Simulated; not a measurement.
Consider the cleavage of the Si–Ga bond: `[CH3][Ga]([SiH3])[SH]` + `CC(N)N` → `CC(N)N[SiH3]` + `[CH3][GaH][SH]`.

Gas-phase electronic energies from the program, PBE0-D4/def2-TZVP geometries. CCSD(T)/CBS adds triple-zeta CCSD(T) − MP2 to the extrapolated MP2 energy (def2 sets, frozen cores). Functionals use def2-TZVPP. B3LYP here is the variant with VWN-RPA as its local correlation; programs differ in this. For Ga outer-core shells are correlated without core-valence functions, which leaves a few kJ/mol of doubt a bond. Scalar relativity is left out up to krypton. One conformer a species, not always the lowest.

`[CH3][Ga]([SiH3])[SH]`:

Cartesian coordinates in Å:
```
C 1.196 0.421 -1.408
Ga 0.238 0.160 0.289
Si -1.887 -0.922 0.627
S 1.160 0.955 2.138
H 0.705 1.212 -1.982
H 1.169 -0.489 -2.011
H 2.235 0.709 -1.244
H -2.296 -0.916 2.057
H -1.827 -2.338 0.164
H -2.948 -0.239 -0.166
H 2.256 1.445 1.536
```

`CC(N)N`:

Cartesian coordinates in Å:
```
C -0.195 -1.224 -0.158
C 0.136 0.180 0.325
N -0.982 1.103 0.333
N 1.131 0.759 -0.557
H 0.683 -1.877 -0.127
H -0.967 -1.673 0.471
H -0.556 -1.185 -1.189
H 0.479 0.111 1.372
H -1.366 1.168 -0.604
H -1.715 0.772 0.949
H 1.388 1.679 -0.221
H 1.964 0.187 -0.594
```

`CC(N)N[SiH3]`:

Cartesian coordinates in Å:
```
C -1.633 -0.175 0.516
C -0.266 -0.646 0.051
N 0.070 -1.871 0.742
N 0.748 0.395 0.167
Si 1.242 1.393 -1.142
H -1.941 0.717 -0.033
H -2.381 -0.957 0.377
H -1.601 0.081 1.581
H -0.327 -0.891 -1.017
H 0.010 -1.738 1.746
H 1.025 -2.135 0.530
H 0.817 0.774 1.101
H 2.410 2.189 -0.684
H 0.211 2.349 -1.651
H 1.615 0.515 -2.284
```

`[CH3][GaH][SH]`:

Cartesian coordinates in Å:
```
C -0.553 0.953 -0.376
Ga -0.042 -0.934 -0.232
S 1.500 -1.547 1.223
H -0.423 1.298 -1.404
H 0.037 1.587 0.286
H -1.610 1.071 -0.124
H -0.629 -2.121 -1.065
H 1.720 -0.308 1.693
```

```tsv
level	ΔE (kJ/mol)
PBE0-D4	-13.8
B3LYP	-21.0
CCSD/def2-TZVPP	-24.1
CCSD(T)/def2-TZVPP	-22.5
HF/def2-QZVPP	-38.5
HF/CBS(def2)	-38.8
MP2/CBS(def2)	-28.3
CCSD/CBS(def2)	-23.6
```

(1) What does CCSD(T)/CBS give? (An estimate is asked.)

Largest T1 diagnostic among the species: 0.013.

Answers

(1) The program gave: -22.1 kJ/mol. The listed levels differ from it by 8.3, 1.1, -2.0, -0.4, -16.4, -16.7, -6.2, -1.5 kJ/mol.

From PBE to PBE0 (25 % exact exchange), in def2-TZVPP and without D4, ΔE moves by −5.2 kJ/mol. In def2-TZVPP, CCSD(T) changes the Hartree–Fock value by +14.3 kJ/mol (the triples alone add +1.5 kJ/mol) and MP2 changes it by +8.1 kJ/mol.

CCSD(T)/CBS has its own doubt, a few kJ/mol and more with outer-core shells, so smaller differences from it don't rank the levels.

Wall-clock times of runs on species here (8 to 15 atoms): PBE0-D4/def2-TZVPP single point (4 runs), 3.3 to 4 s each on 2 to 4 threads; MP2/def2-QZVPP single point (4 runs), 20 to 43 s each on 2 to 4 threads; PBE0-D4/def2-TZVP relaxation (4 runs), 20 to 63 s each on 2 to 4 threads; PBE0-D4/def2-TZVP vibrational analysis (2 runs), 2 to 3.5 min each on 2 threads; CCSD(T)/def2-TZVPP single point (4 runs), 52 s to 18 min each on 2 to 4 threads. They ran on various Arm Neoverse and Intel Xeon processors (where recorded). Some hosts were shared with other jobs. The program was a development build.
